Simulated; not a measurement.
Values are calculated unless marked as measured or tabulated.
Exchange energies: the exact (Fock) value of the Kohn-Sham orbitals and density-functional approximations, in hartree. Species: P3+ [Ne] 3s2; Eu2+ [Xe] 4f7; Ne3+ [He] 2s2 2p3; Cm81+ [Ne] 3s2 3p3. Level of theory: non-relativistic Kohn-Sham, exchange-only B88, spin-polarised, spherical densities, point nucleus (a radial shooting solver on a logarithmic mesh with Libxc functionals). Every spin shell is full or empty, so the densities are truly spherical. Functionals are evaluated on that one density, not self-consistently.

\begin{tabular}{lrrrr}
functional & P3+ & Eu2+ & Ne3+ & Cm81+ \\ \hline
exact & -21.6189 & -230.055 & -10.4800 & -192.768 \\
LDA & -19.836 & -220.37 & -9.4165 & -179.60 \\
PBE & -21.516 & -229.48 & -10.387 & -191.92 \\
PBEsol & -20.851 & -225.67 & -10.021 & -187.01 \\
PW86 & -21.759 & -229.70 & -10.524 & -193.32 \\
AM05 & -20.073 & -220.97 & -9.6002 & -181.17 \\
G96 & -21.646 & -231.31 & -10.469 & -193.47 \\
revTPSS & -21.539 & -228.23 & -10.456 & -191.40 \\
SCAN & -21.675 & -230.55 & -10.484 & -193.19 \\
Tao-Mo & -21.612 & -228.44 & -10.487 & -191.92 \\
TASK & -20.955 & -225.53 & -10.208 & -187.26 \\
\end{tabular}

Run times: 4 timed runs behind this needed 0.08 to 0.24 s of wall time each, on one thread (processor not recorded).
